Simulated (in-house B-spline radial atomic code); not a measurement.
Ionisation energies with and without relativity, with size and susceptibility from the Dirac run. Dirac energy differences include first-order Breit, QED and recoil terms. NIST's values go from ground level to ground level; the uncertainty of those that are theory runs from under 0.1 % in few-electron ions to several per cent in heavy many-electron ones. Computed with an all-electron radial atomic-structure program (B-spline basis): non-relativistic Hartree-Fock and Dirac-Hartree-Fock, averages of the configuration (point nuclei without relativity, finite nuclei with it).

For ions that NIST doesn't list, the configuration is carried over from the isoelectronic series.

```json
{"ion": "Db", "configuration": "[Rn] 5f14 6d3 7s2", "configuration after": "[Rn] 5f14 6d2 7s2", "ionisation non-relativistic (eV)": "8.605", "ionisation Dirac Breit and QED (eV)": "5.425", "tabulated value (eV)": "6.8", "tabulated kind": "tabulated theory", "radius at density 0.001 (bohr)": "4.954", "diamagnetic susceptibility (10⁻⁶ cm³/mol)": "-69.823"}
{"ion": "Sg", "configuration": "[Rn] 5f14 6d4 7s2", "configuration after": "[Rn] 5f14 6d3 7s2", "ionisation non-relativistic (eV)": "9.737", "ionisation Dirac Breit and QED (eV)": "6.300", "tabulated value (eV)": "7.8", "tabulated kind": "semi-empirical", "radius at density 0.001 (bohr)": "4.852", "diamagnetic susceptibility (10⁻⁶ cm³/mol)": "-68.612"}
{"ion": "Bh", "configuration": "[Rn] 5f14 6d5 7s2", "configuration after": "[Rn] 5f14 6d4 7s2", "ionisation non-relativistic (eV)": "?", "ionisation Dirac Breit and QED (eV)": "?", "tabulated value (eV)": "?", "tabulated kind": "semi-empirical", "radius at density 0.001 (bohr)": "?", "diamagnetic susceptibility (10⁻⁶ cm³/mol)": "?"}
{"ion": "Hs", "configuration": "[Rn] 5f14 6d6 7s2", "configuration after": "[Rn] 5f14 6d5 7s2", "ionisation non-relativistic (eV)": "12.027", "ionisation Dirac Breit and QED (eV)": "8.050", "tabulated value (eV)": "7.6", "tabulated kind": "semi-empirical", "radius at density 0.001 (bohr)": "4.653", "diamagnetic susceptibility (10⁻⁶ cm³/mol)": "-66.214"}
{"ion": "Mt", "configuration": "[Rn] 5f14 6d7 7s2", "configuration after": "[Rn] 5f14 6d6 7s2", "ionisation non-relativistic (eV)": "?", "ionisation Dirac Breit and QED (eV)": "?", "tabulated value (eV)": "-", "tabulated kind": "-", "radius at density 0.001 (bohr)": "?", "diamagnetic susceptibility (10⁻⁶ cm³/mol)": "?"}
{"ion": "Ds", "configuration": "[Rn] 5f14 6d9 7s1", "configuration after": "[Rn] 5f14 6d7 7s2", "ionisation non-relativistic (eV)": "-", "ionisation Dirac Breit and QED (eV)": "-", "tabulated value (eV)": "-", "tabulated kind": "-", "radius at density 0.001 (bohr)": "4.426", "diamagnetic susceptibility (10⁻⁶ cm³/mol)": "-62.665"}
```

Fill in the row of Bh.

ionisation non-relativistic (eV): 10.876; ionisation Dirac Breit and QED (eV): 7.173; tabulated value (eV): 7.7; radius at density 0.001 (bohr): 4.751; diamagnetic susceptibility (10⁻⁶ cm³/mol): -67.403.

Fill in the row of Mt.

ionisation non-relativistic (eV): 13.192; ionisation Dirac Breit and QED (eV): 8.934; radius at density 0.001 (bohr): 4.558; diamagnetic susceptibility (10⁻⁶ cm³/mol): -65.054.

Time and hardware: 23 timed runs behind this took 0.12 to 3 s of wall time each (median 2 s), on one thread (processor not recorded).
